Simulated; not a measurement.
Cost and result up the ladder for Cu(THT)(CN) (C5H8CuNS) (16 atoms). Total charge 0; singlet. Geometry: PBE-D4/def2-SVP.

```xyz
16

Cu   -0.6223   -2.2603    0.1259
S     0.1034   -0.6365    1.4495
C    -1.0538    0.7405    0.9135
C    -0.2229    1.6840    0.0333
C     0.8440    0.8445   -0.6799
C     1.5056   -0.0045    0.4020
H    -1.4492    1.2234    1.8277
H    -1.8928    0.2719    0.3650
H    -0.8784    2.2232   -0.6807
H     0.2712    2.4501    0.6683
H     0.3732    0.1797   -1.4365
H     1.5915    1.4761   -1.2031
H     2.0689   -0.8773    0.0213
H     2.1667    0.5940    1.0615
C    -1.2129   -3.5499   -1.0495
N    -1.5923   -4.3590   -1.8184
```

The program on 4 threads of Arm Neoverse V2 on a shared host. Times are rough, and most runs start from the orbitals of an earlier one. r2SCAN0-D4/def2-TZVP serves as the yardstick here, not as an exact answer. Differences are given only for rows in sets of like size (and for xTB, whose basis is part of the method), since another set adds its own error. Binding counts from free atoms at the same level (Cu doublet, S triplet, C triplet, H doublet, N quartet; other spins of the atoms weren't run), without zero-point energy or a counterpoise term.

The 6-31G sets use Cartesian d functions. B3LYP takes the VWN-RPA correlation. HSE06 is defined as in plane-wave codes, on full-range PBE exchange. Correlated methods freeze 20 core orbitals. The rows differ in basis, and correlated rows in double-zeta sets carry the largest basis error.

Correlated methods converge slowly with the basis, most of all in double-zeta sets.

| level | functions | binding energy per atom (eV) | difference from r2SCAN0-D4/def2-TZVP (eV) | remarks |
| --- | --- | --- | --- | --- |
| PBE0-D4/def2-TZVP | 316 | 4.23 | 0.10 | – |
| PBE-D4/def2-SVP | 173 | 4.39 | – | – |
| PBE-D4/def2-TZVP | 316 | 4.33 | 0.20 | – |
| HSE06-D4/def2-TZVP | 316 | 4.23 | 0.10 | – |
| HF/6-31G | 112 | 2.83 | – | – |
| BHLYP-D4/def2-TZVP | 316 | 4.03 | -0.10 | – |
| PBE0-D4/def2-SVP | 173 | 4.28 | – | – |
| MP2/def2-TZVP | 316 | 4.15 | 0.02 | test for broken spin undecided |
| r2SCAN0-D4/def2-TZVP | 316 | 4.13 | 0.00 | – |
| B3LYP-D4/6-31G | 112 | 4.12 | – | – |
| r2SCAN-D4/def2-TZVP (with forces) | 316 | 4.21 | 0.09 | – |
| CCSD(T)/def2-SVP | 173 | 4.01 | – | test for broken spin undecided |

**Question.** Estimate how long each takes.

**Answer.** HF/6-31G 0.9 s; B3LYP-D4/6-31G 2.2 s; PBE-D4/def2-SVP 2.4 s; PBE0-D4/def2-SVP 3.3 s; PBE-D4/def2-TZVP 4.6 s; PBE0-D4/def2-TZVP 8.5 s; HSE06-D4/def2-TZVP 9 s; BHLYP-D4/def2-TZVP 9 s; MP2/def2-TZVP 9 s; r2SCAN-D4/def2-TZVP (with forces) 11 s; r2SCAN0-D4/def2-TZVP 12 s; CCSD(T)/def2-SVP 77 s. On shared hardware such times vary by a factor of up to 3.
